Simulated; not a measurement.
The numbers below are computed, except where a source is named.
Species: the lawrencium ion Lr4+. Configuration: [Xe] 4f14 5d10 5f13 6s1.75 6p6 6f0.25 (fractional occupations, a model configuration).

Code: a radial shooting solver on a logarithmic mesh with Libxc functionals. Model: Dirac Kohn-Sham, LDA (Slater exchange, Perdew-Zunger correlation), spin-unpolarised, spherical densities, point nucleus; open shells fill j = l - 1/2 first.

Energy parts (hartree):
| part | energy |
|---|---|
| total | -37763.0195 |
| kinetic | 50201.3651 |
| electron-nucleus | -101050.3342 |
| Hartree | 13661.2196 |
| exchange-correlation | -575.2699 |

Orbitals (lengths in bohr, moments of r in powers of bohr):
orbital,occ.,eigenvalue (hartree),<1/r>,<r>,small-component weight
1s1/2,2,-5651.459,154.6,0.01139,1.68e-01
2s1/2,2,-1105.425,40.18,0.04692,4.05e-02
2p1/2,2,-1069.040,39.94,0.03732,4.06e-02
2p3/2,4,-817.7108,26.00,0.04919,3.25e-02
3s1/2,2,-289.8563,14.33,0.1231,1.41e-02
3p1/2,2,-273.4706,14.18,0.1149,1.41e-02
3p3/2,4,-213.8606,10.47,0.1361,1.16e-02
3d3/2,4,-189.4003,10.38,0.1165,1.15e-02
3d5/2,6,-178.2529,9.733,0.1226,1.10e-02
4s1/2,2,-79.70936,6.129,0.2652,5.34e-03
4p1/2,2,-72.12719,6.001,0.2620,5.23e-03
4p3/2,4,-55.72034,4.728,0.3021,4.29e-03
4d3/2,4,-44.15286,4.560,0.2948,4.08e-03
4d5/2,6,-41.30264,4.331,0.3061,3.87e-03
4f5/2,6,-26.04589,4.103,0.2873,3.52e-03
4f7/2,8,-25.24002,4.017,0.2927,3.44e-03
5s1/2,2,-19.99468,2.800,0.5345,1.91e-03
5p1/2,2,-16.81741,2.681,0.5491,1.80e-03
5p3/2,4,-12.42570,2.187,0.6324,1.43e-03
5d3/2,4,-7.87955,1.971,0.6852,1.20e-03
5d5/2,6,-7.23709,1.876,0.7129,1.12e-03
6s1/2,1.75,-4.24583,1.180,1.155,4.84e-04
6p1/2,2,-3.25390,1.061,1.265,4.00e-04
6p3/2,4,-2.50483,0.8606,1.502,2.83e-04
5f5/2,6,-2.15924,1.405,0.9376,6.70e-04
5f7/2,7,-2.05559,1.366,0.9638,6.38e-04
6d3/2,0,-1.41565,0.6410,1.970,1.57e-04
7s1/2,0,-1.35611,0.4972,2.588,1.06e-04
6d5/2,0,-1.35294,0.6113,2.055,1.45e-04
6f5/2,0.25,-0.62710,0.3274,3.743,4.58e-05
6f7/2,0,-0.62236,0.3246,3.786,4.59e-05

The highest occupied level is 6f5/2 at -17.064 eV. The configuration is held as typed, so some empty levels lie below it. Summed over all electrons, <r^2> = 46.45 bohr^2, which gives a Langevin (diamagnetic) susceptibility term of -36.8 x 10^-6 cm^3/mol.

Cost: the run behind this needed 0.27 s of wall time on one thread (processor not recorded).
